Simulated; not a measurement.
Results of a calculation; reference values are marked as such.
Fm98+, 2 electrons, occupied as [He]. Code: a radial shooting solver on a logarithmic mesh with Libxc functionals. Model: Dirac Kohn-Sham, PBE, spin-unpolarised, spherical densities, point nucleus.

Unscreened Slater integrals over Kohn-Sham orbitals (eV). Large and small components are both included. Empty in this configuration: 2s1/2.

integral          value
F0(1s1/2,1s1/2)  2212.8
F0(1s1/2,2s1/2)  782.70
G0(1s1/2,2s1/2)  114.43
F0(2s1/2,2s1/2)  525.15

The calculation behind this took 0.02 s on one thread (processor not recorded).
